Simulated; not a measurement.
Fm+, 99 electrons, occupied as [Rn] 5f9.5 6d2.5 7s1 (fractional occupations, a model configuration). All-electron calculation, Dirac Kohn-Sham, LDA (Slater exchange, Perdew-Wang correlation), spin-unpolarised, spherical densities, finite nucleus; open shells are shared between the two j in proportion to 2j + 1; Fermi nuclear charge, rms radius 5.89 fm (estimated from 0.836 A^(1/3) + 0.57 fm). Program: a radial shooting solver on a logarithmic mesh with Libxc functionals. Some entries of the table are withheld. Estimate them.

orbital,occ.,eigenvalue (hartree),<r> (bohr)
1s1/2,2,-5220.469,0.01202
2s1/2,2,-1008.009,0.04951
2p1/2,2,-976.7036,(1)
2p3/2,4,-762.0928,(2)
3s1/2,2,-261.5869,0.1295
3p1/2,2,-246.8671,0.1209
3p3/2,4,-196.3549,0.1412
3d3/2,4,-173.0281,0.1211
3d5/2,6,-163.3142,0.1270
4s1/2,2,-70.25886,0.2794
4p1/2,2,-63.37876,0.2761
4p3/2,4,-49.65517,0.3150
4d3/2,4,-38.74157,0.3085
4d5/2,6,-36.30421,0.3197
4f5/2,6,-21.91079,0.3022
4f7/2,8,-21.23344,0.3075
5s1/2,2,-16.73387,0.5667
5p1/2,2,-13.87459,(3)
5p3/2,4,-10.28511,(4)
5d3/2,4,-6.07966,0.7238
5d5/2,6,-5.54451,0.7511
6s1/2,2,(5),1.226
6p1/2,2,-1.91957,1.351
6p3/2,4,-1.31047,1.603
5f5/2,4.07143,-0.90241,1.015
5f7/2,5.42857,-0.82052,1.043
7s1/2,1,-0.43213,3.184
6d3/2,1,-0.37958,(6)
6d5/2,1.5,-0.34167,(7)

Answer. 
(1) 2p1/2 <r> (bohr): 0.03952
(2) 2p3/2 <r> (bohr): 0.05090
(3) 5p1/2 <r> (bohr): 0.5830
(4) 5p3/2 <r> (bohr): 0.6641
(5) 6s1/2 eigenvalue (hartree): -2.80651
(6) 6d3/2 <r> (bohr): 2.399
(7) 6d5/2 <r> (bohr): 2.556

The run behind this needed 0.26 s of wall time on one thread (processor not recorded).
